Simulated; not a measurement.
The numbers below are computed, except where a source is named.
Species: neutral lawrencium. Configuration: [Rn] 5f14 7s2 7p1. Level of theory: scalar-relativistic Kohn-Sham, r2SCAN, spin-unpolarised, spherical densities, finite nucleus; meta-GGA in the generalised Kohn-Sham scheme; Fermi nuclear charge, rms radius 5.95 fm (estimated from 0.836 A^(1/3) + 0.57 fm) (a radial shooting solver on a logarithmic mesh with Libxc functionals).

Normalised radial functions P(r) = r R(r), r in bohr:

```
   r/bohr * 5p (the largest magnitude, 1.54, reaches the edge; | marks zero)
 0.001558                             *
 0.001843                             *
  0.00218                             |*
 0.002559                             |*
 0.003027                             |*
 0.003581                             |*
 0.004202                             |*
 0.004971                             | *
  0.00588                             | *
 0.006956                             |  *
 0.008162                             |  *
 0.009656                             |   *
  0.01142                             |    *
  0.01351                             |     *
  0.01586                             |      *
  0.01876                             |       *
  0.02219                             |       *
  0.02625                             |       *
   0.0308                             |       *
  0.03644                             |     *
   0.0431                             |   *
  0.05058                             *
  0.05983                         *   |
  0.07078                     *       |
  0.08372                  *          |
  0.09825                  *          |
   0.1162                    *        |
   0.1375                          *  |
   0.1626                             |    *
   0.1909                             |           *
   0.2258                             |               *
   0.2671                             |             *
   0.3134                             |     *
   0.3708                       *     |
   0.4386           *                 |
   0.5188   *                         |
   0.6088  *                          |
   0.7202      *                      |
    0.852             *               |
    1.008                    *        |
    1.183                        *    |
    1.399                           * |
    1.655                            *|
    1.958                             *
    2.297                             *
    2.718                             *
    3.215                             *
    3.773                             *
    4.463                             *
    5.279                             *
    6.245                             *
    7.329                             *
    8.669                             *
    10.26                             *
    12.13                             *
    14.24                             *
    16.84                             *
```

5p: eigenvalue -327.62 eV, 3 radial nodes at r = 0.0512, 0.146, 0.341 bohr, <r> = 0.611 bohr, 90 % of the charge inside 0.867 bohr.

Time and hardware: the calculation behind this took 0.36 s of wall time on one thread (processor not recorded).
